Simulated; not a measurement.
Q: The polonium ion Po13+ is in [Xe] 4f14 5d(3/2: 3, 5/2: 0). Method: Dirac Kohn-Sham, PBE, spin-unpolarised, spherical densities, finite nucleus; Fermi nuclear charge, rms radius of each element as measured or else 0.836 A^(1/3) + 0.57 fm; computed with a radial shooting solver on a logarithmic mesh with Libxc functionals. Sub-shells are occupied by j as written (lower j first in brackets). One electron is removed from 5p3/2, 5p1/2, 5d3/2, 5s1/2 in turn, with full relaxation. Which removal costs least, and what does each cost?

A: 5d3/2 258.31 eV; 5p3/2 331.09 eV; 5p1/2 362.99 eV; 5s1/2 410.71 eV. The 5d3/2 electron leaves first.

Run times: 5 timed runs behind this needed 0.31 to 0.32 s of wall time each (median 0.32 s), on one thread (processor not recorded).
